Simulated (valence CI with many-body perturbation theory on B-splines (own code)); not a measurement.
**Ts CIV: E2, M1, M2 decay**

Level of theory: valence CI with perturbative core correlation (CI+MBPT): four valence electrons over a frozen Dirac-Fock core [Ne], a basis of 11 s, 11 p, 10 d, 8 f, 5 g, 2 h functions for each j, with the one-electron correlation potential Σ1 (screened to all orders), the two-electron term Σ2, the three-electron term Σ3, Breit, model QED; selected single and double excitations, second order for the rest, scaled by the run's own slope (own B-spline code, finite nucleus).

No measured spectrum was set against this ion. As an estimate, large intervals hold to a few tenths of a per cent, small ones and those within an open d or f shell to about a per cent. Among the levels kept, up to 930 cm⁻¹ of a level comes from second order outside the variational space, and about a tenth of that is noise between levels of different J, which matters for small intervals. The start configuration was taken from a lighter ion of the sequence.

Lines 1 to 50 of 76 in falling wavelength, among levels below 104770 × 10³ cm⁻¹, chosen from the decays that carry over 1 % of a level's rate. Wavelengths and rates use the calculated energies. Electric multipoles are in the length gauge, E1 and E2 with the static RPA response of the core. S is in atomic units (e²a₀⁴ for E2 and M2, e²a₀⁶ for E3), for M1 in squared Bohr magnetons. Weak lines are less certain than strong ones. Lines between different terms over intervals too small for the method are left out, as are lines whose strength nearly cancels.

Levels are named by their leading jj configuration (3d3/2^4 stands for four electrons in 3d with j = 3/2), which in mixed levels can hold well under half, so a name can repeat and another be missing. Letters in brackets count levels of one name in rising energy.

```
λ vac (nm)                           Upper                       Lower  Type   A (s⁻¹)  S (a.u.)
     1.882      (3s 3p1/2 3p3/2 3d5/2) J=5  (3s 3p1/2 3p3/2 3d3/2) J=4    M1  1.65e+09  4.47e+00
    0.3266  (3s 3p1/2 3p3/2 3d5/2) J=4 [a]      (3s 3p1/2^2 3d5/2) J=3    M1  2.27e+11  2.65e+00
    0.3245  (3s 3p1/2 3p3/2 3d5/2) J=3 [a]      (3s 3p1/2^2 3d5/2) J=2    M1  9.71e+10  8.61e-01
    0.3244  (3s 3p1/2 3p3/2 3d3/2) J=3 [a]      (3s 3p1/2^2 3d3/2) J=2    M1  1.17e+11  1.04e+00
    0.3242  (3s 3p1/2 3p3/2 3d3/2) J=0 [a]      (3s 3p1/2^2 3d3/2) J=1    M1  2.30e+11  2.91e-01
    0.3239  (3s 3p1/2 3p3/2 3d3/2) J=1 [a]      (3s 3p1/2^2 3d3/2) J=1    M1  2.20e+11  8.32e-01
    0.3234      (3s 3p1/2 3p3/2 3d5/2) J=5      (3s 3p1/2^2 3d5/2) J=3    E2  5.17e+10  1.79e-04
    0.3223  (3s 3p1/2 3p3/2 3d5/2) J=1 [a]      (3s 3p1/2^2 3d5/2) J=2    M1  2.07e+11  7.70e-01
    0.3220  (3s 3p1/2 3p3/2 3d5/2) J=3 [a]      (3s 3p1/2^2 3d5/2) J=3    M1  1.54e+11  1.33e+00
    0.3218      (3s 3p1/2 3p3/2 3d3/2) J=4      (3s 3p1/2^2 3d3/2) J=2    E2  5.69e+10  1.58e-04
    0.3216          (3s^2 3p3/2 3d5/2) J=4      (3s^2 3p1/2 3d5/2) J=3    M1  2.14e+11  2.37e+00
    0.3216          (3s^2 3p3/2 3d5/2) J=4      (3s^2 3p1/2 3d5/2) J=3    E2  2.14e+10  5.92e-05
    0.3211          (3s^2 3p3/2 3d5/2) J=4      (3s^2 3p1/2 3d5/2) J=2    E2  4.05e+10  1.11e-04
    0.3207          (3s^2 3p1/2 3p3/2) J=1          (3s^2 3p1/2^2) J=0    M1  2.82e+11  1.04e+00
    0.3199          (3s^2 3p3/2 3d5/2) J=2      (3s^2 3p1/2 3d5/2) J=3    E2  5.25e+10  7.85e-05
    0.3199          (3s^2 3p3/2 3d5/2) J=2      (3s^2 3p1/2 3d5/2) J=3    M1  4.73e+10  2.87e-01
    0.3196          (3s^2 3p1/2 3p3/2) J=2          (3s^2 3p1/2^2) J=0    E2  5.25e+10  7.82e-05
    0.3194          (3s^2 3p3/2 3d5/2) J=2      (3s^2 3p1/2 3d5/2) J=2    M1  1.66e+11  1.00e+00
    0.3188              (3s^2 3p3/2^2) J=2      (3s^2 3p1/2 3p3/2) J=2    M1  2.14e+11  1.28e+00
    0.3188              (3s^2 3p3/2^2) J=2      (3s^2 3p1/2 3p3/2) J=2    E2  9.21e+10  1.35e-04
    0.3178              (3s^2 3p3/2^2) J=2      (3s^2 3p1/2 3p3/2) J=1    M1  2.14e+11  1.27e+00
    0.3178              (3s^2 3p3/2^2) J=2      (3s^2 3p1/2 3p3/2) J=1    E2  3.96e+10  5.73e-05
    0.3173          (3s^2 3p3/2 3d5/2) J=3      (3s^2 3p1/2 3d5/2) J=3    M1  1.17e+11  9.74e-01
    0.3169          (3s^2 3p3/2 3d5/2) J=3      (3s^2 3p1/2 3d5/2) J=2    M1  9.41e+10  7.77e-01
    0.3158              (3s^2 3p3/2^2) J=0      (3s^2 3p1/2 3p3/2) J=2    E2  1.35e+11  3.79e-05
    0.3156          (3s^2 3p3/2 3d5/2) J=1      (3s^2 3p1/2 3d5/2) J=3    E2  6.47e+10  5.42e-05
    0.3151          (3s^2 3p3/2 3d5/2) J=1      (3s^2 3p1/2 3d5/2) J=2    M1  2.16e+11  7.51e-01
    0.3148              (3s^2 3p3/2^2) J=0      (3s^2 3p1/2 3p3/2) J=1    M1  4.38e+11  5.06e-01
    0.2980      (3s 3p1/2 3p3/2 3d5/2) J=5      (3s^2 3p1/2 3d5/2) J=3    M2  2.40e+09  5.53e-06
    0.2954          (3s 3p1/2^2 3p3/2) J=2          (3s^2 3p1/2^2) J=0    M2  2.49e+09  2.50e-06
    0.2701      (3s 3p1/2 3p3/2 3d3/2) J=4      (3s^2 3p1/2 3p3/2) J=2    E2  9.38e+10  1.08e-04
    0.2695      (3s 3p1/2 3d3/2 3d5/2) J=5      (3s^2 3p1/2 3d5/2) J=3    E2  1.10e+11  1.54e-04
    0.2692       (3p1/2^2 3d3/2 3d5/2) J=3      (3s 3p1/2^2 3d5/2) J=2    E2  5.70e+10  5.04e-05
    0.2686          (3s 3p1/2^2 3d3/2) J=2          (3s^2 3p1/2^2) J=0    E2  1.16e+11  7.26e-05
    0.2680           (3p1/2^2 3d3/2^2) J=2      (3s 3p1/2^2 3d3/2) J=2    E2  2.13e+11  1.32e-04
    0.2678       (3p1/2^2 3d3/2 3d5/2) J=4      (3s 3p1/2^2 3d5/2) J=2    E2  1.07e+11  1.18e-04
    0.2675       (3p1/2^2 3d3/2 3d5/2) J=3      (3s 3p1/2^2 3d5/2) J=3    E2  9.53e+10  8.16e-05
    0.2672      (3s 3p1/2 3d3/2 3d5/2) J=0      (3s^2 3p1/2 3d5/2) J=2    E2  1.13e+11  1.38e-05
    0.2664       (3p1/2^2 3d3/2 3d5/2) J=2      (3s 3p1/2^2 3d5/2) J=3    E2  1.29e+11  7.70e-05
    0.2661       (3p1/2^2 3d3/2 3d5/2) J=4      (3s 3p1/2^2 3d5/2) J=3    E2  5.88e+10  6.30e-05
    0.2656       (3p1/2^2 3d3/2 3d5/2) J=1      (3s 3p1/2^2 3d5/2) J=3    E2  1.53e+11  5.43e-05
    0.2652           (3p1/2^2 3d3/2^2) J=0      (3s 3p1/2^2 3d3/2) J=2    E2  3.33e+11  3.90e-05
    0.2349  (3s 3p1/2 3p3/2 3d5/2) J=3 [a]      (3s^2 3p1/2 3p3/2) J=1    E2  1.39e+11  6.21e-05
    0.2347      (3s 3p1/2 3d5/2^2) J=2 [a]      (3s^2 3p1/2 3d5/2) J=2    E2  2.33e+11  7.41e-05
    0.2343  (3s 3p1/2 3p3/2 3d5/2) J=4 [b]      (3s^2 3p1/2 3p3/2) J=2    E2  2.72e+11  1.54e-04
    0.2338  (3s 3p1/2 3p3/2 3d5/2) J=1 [a]      (3s^2 3p1/2 3p3/2) J=1    E2  2.98e+11  5.57e-05
    0.2337           (3p1/2^2 3d5/2^2) J=4      (3s 3p1/2^2 3d5/2) J=2    E2  2.13e+11  1.19e-04
    0.2336      (3s 3p1/2 3d5/2^2) J=3 [a]      (3s^2 3p1/2 3d5/2) J=3    E2  1.45e+11  6.30e-05
    0.2334  (3s 3p1/2 3d3/2 3d5/2) J=3 [b]      (3s^2 3p1/2 3d3/2) J=2    E2  3.30e+11  1.43e-04
    0.2334       (3p1/2^2 3d3/2 3d5/2) J=3      (3s 3p1/2^2 3d3/2) J=2    E2  1.96e+11  8.48e-05
```

Time and hardware: the run behind this needed 2.3 min of wall time on one thread of Intel Xeon Platinum 8488C (Sapphire Rapids). The host was shared, so the time is rough.
